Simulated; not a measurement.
A series at B: from `CB(C)C`, ligands are replaced one by one, each step taking up HCl and setting free CH₄; n counts the steps. PBE0-D4/def2-TZVP geometries.

```
n     molecule  HOMO energy, ωB97M-V/def2-TZVPP (eV)
0     `CB(C)C`                                -10.82
1    `CB(C)Cl`                                     ?
2   `CB(Cl)Cl`                                -11.21
3  `ClB(Cl)Cl`                                -11.34
```

Task: By hand: fit a straight line y = ȳ + b (n − n̄) to the 3 given rows and predict n = 1.

Result: n̄ = 1.667, ȳ = -11.123; Σ(n − n̄)(y − ȳ) = -0.823, Σ(n − n̄)² = 4.667, so b = -0.176 eV a step. Prediction: -11.123 + (-0.176) × (-0.667) = -11.01 eV.

Task: By hand: compare with the computed value, -10.57 eV, and give the steps along the whole series.

Result: The line misses by 0.44 eV (computed minus predicted). Steps: 0.25, -0.64, -0.13 eV.

The steps change sign along the series, so a line is a poor guide. The highest orbital can change its character along such a series. The miss is 57.1 % of the series' range.

Wall-clock times of runs on species here (4 to 13 atoms): PBE0-D4/def2-TZVPP single point (4 runs), 1.4 to 2 s each; PBE0-D4/def2-TZVP vibrational analysis (4 runs), 16 to 86 s each. They ran on 4 threads of Arm Neoverse V1 or Intel Xeon 6975P-C. The hosts were shared with other jobs. The program was a development build.
